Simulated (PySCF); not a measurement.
One of the candidates below gave these computed data.

All candidates are C6H8Si.

* Polarisability: 108.8 au [CAM-B3LYP/def2-SVPD]
* Rotational structure: rotational constants A, B, C: 5.076, 0.907, 0.787 GHz [GFN2-xTB]
* 1H NMR: chemical shifts (computed TMS as zero) by class: 6.55 (1 H), 6.32 (1 H), 6.27 (1 H), 6.01 (1 H), 5.83 (1 H), 4.27 (3 H) ppm [GIAO PBE0/pcSseg-1]
* 13C NMR: chemical shifts (computed TMS as zero) by class: 148.1 (1 C), 135.3 (1 C), 131.8 (1 C), 125.3 (1 C), 103.7 (1 C), 100.8 (1 C) ppm [GIAO PBE0/pcSseg-1]
* UV, strongest line: among the 8 lowest singlet transitions: S5 at 6.41 eV (193 nm, f = 0.397) [TDDFT CAM-B3LYP/def2-SVPD]
* NMR, other nuclei: isotropic shieldings of nuclei other than C and H, by class: 414 (1 Si) ppm [GIAO PBE0/pcSseg-1]

Gas-phase values; electronic properties from PySCF, density fitting. Levels stand in brackets. Geometry: GFN2-xTB; no solvent, vibrations or thermal averaging. Each NMR value is the plain mean over a class of atoms that symmetry, rotation or inversion makes alike.

Question: Which candidate is it?
A. `C#CC1=C[SiH2][C@@H]1C`
B. `C=C=CCC#C[SiH3]`
C. `C=CC#CC(=C)[SiH3]`

Answer: C. It is `C=CC#CC(=C)[SiH3]`. Numbering: `[CH2:1]=[CH:2][C:3]#[C:4][C:5](=[CH2:6])[SiH3:7]`. Its formula, C6H8Si, gives 4 degrees of unsaturation: 0 rings and 4 π bonds in the structure found. 6 carbons fall into 6 classes; from least to most shielded: terminal =CH2 carbon [C6] (148.1 ppm), terminal =CH2 carbon [C1] (135.3 ppm), fully substituted alkene carbon [C5] (131.8 ppm), alkene CH carbon [C2] (125.3 ppm), alkyne carbon [C3] (103.7 ppm), alkyne carbon [C4] (100.8 ppm). Hydrogen classes from least to most shielded: 1 H on a terminal =CH2 carbon, C6 (6.55 ppm), 1 H on an alkene CH carbon, C2 (6.32 ppm), 1 H on a terminal =CH2 carbon, C6 (6.27 ppm), 1 H on a terminal =CH2 carbon, C1 (6.01 ppm), 1 H on a terminal =CH2 carbon, C1 (5.83 ppm), 3 H on an SiH3 silicon, Si7 (4.27 ppm). The other shieldings belong to: 414 ppm, SiH3 silicon [Si7]. The optimised geometry has point group C1 and is an asymmetric top.

The others, at the same levels:
- `C#CC1=C[SiH2][C@@H]1C` fails: its computed 13C shifts are 159.2 (1 C), 149.3 (1 C), 93.5 (1 C), 83.9 (1 C), 35.7 (1 C), 19.4 (1 C) ppm, 1H shifts are 6.55 (1 H), 4.87 (1 H), 4.53 (1 H), 3.12 (1 H), 2.40 (1 H), 1.39 (3 H) ppm and strongest line among the 8 lowest singlet transitions is S2 at 5.40 eV (230 nm, f = 0.246) (against S5 at 6.41 eV).
- `C=C=CCC#C[SiH3]` fails: its computed 13C shifts are 221.5 (1 C), 116.6 (1 C), 92.6 (1 C), 80.3 (1 C), 79.7 (1 C), 25.4 (1 C) ppm, 1H shifts are 5.38 (1 H), 5.01 (2 H), 4.23 (3 H), 3.15 (2 H) ppm and strongest line among the 8 lowest singlet transitions is S7 at 7.18 eV (173 nm, f = 0.033) (against S5 at 6.41 eV).

Each candidate is one conformer, not necessarily the lowest. The conformers computed, where there is a choice (atom-mapped SMILES and torsion angles):
- `[CH2:1]=[C:2]=[CH:3][CH2:4][C:5]#[C:6][SiH3:7]`: C2–C3–C4–C5 -121°

Wall times with 15 atoms in the input: PBE0/pcSseg-1 NMR shielding (3 runs), 40 to 46 s each; TDDFT CAM-B3LYP/def2-SVPD (3 runs), 69 to 90 s each. They ran on one thread of Arm Neoverse N1 or Intel Xeon at 2.7 GHz. This isn't a like-for-like benchmark. The hosts were shared, so the times are rough.
